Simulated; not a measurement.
Results of a calculation; reference values are marked as such.
Isoelectronic series with 13 electrons, all held in the configuration [Ne] 3s2 3p1, which need not be the ground one along the series. Level of theory: scalar-relativistic Kohn-Sham, SCAN, spin-unpolarised, spherical densities, finite nucleus; meta-GGA in the generalised Kohn-Sham scheme; Fermi nuclear charge, rms radius of each element as measured or else 0.836 A^(1/3) + 0.57 fm (a radial shooting solver on a logarithmic mesh with Libxc functionals). Total energies (hartree) and orbital eigenvalues (eV):

\begin{tabular}{lrrrr}
ion & E (hartree) & 3p & 3s & 2p \\ \hline
Al & -242.81860 & -2.6523 & -7.9966 & -71.5405 \\
Sc8+ & -741.64489 & -167.7312 & -192.4628 & -559.4032 \\
Cu16+ & -1525.90763 & -533.0340 & -579.0213 & -1493.078 \\
Rb24+ & -2602.97613 & -1096.643 & -1168.959 & -2873.457 \\
Rh32+ & -3983.70777 & -1861.516 & -1969.483 & -4708.428 \\
I40+ & -5682.76267 & -2832.170 & -2991.179 & -7009.018 \\
Pm48+ & -7719.4198 & -4014.452 & -4248.470 & -9789.139 \\
Tm56+ & -10118.7899 & -5415.557 & -5760.629 & -13065.65 \\
Ir64+ & -12913.8097 & -7044.119 & -7553.456 & -16858.54 \\
At72+ & -16148.0893 & -8910.344 & -9661.805 & -21191.10 \\
Np80+ & -19880.1369 & -11026.18 & -12133.45 & -26090.32 \\
Md88+ & -24191.6307 & -13405.52 & -15036.07 & -31587.08 \\
Mt96+ & -29198.9312 & -16064.44 & -18467.69 & -37716.54 \\
Ts104+ & -35074.2516 & -19021.50 & -22574.64 & -44518.66 \\
\end{tabular}

Time and hardware: 14 timed runs behind this took 0.06 to 0.1 s of wall time each (median 0.07 s), on one thread (processor not recorded).
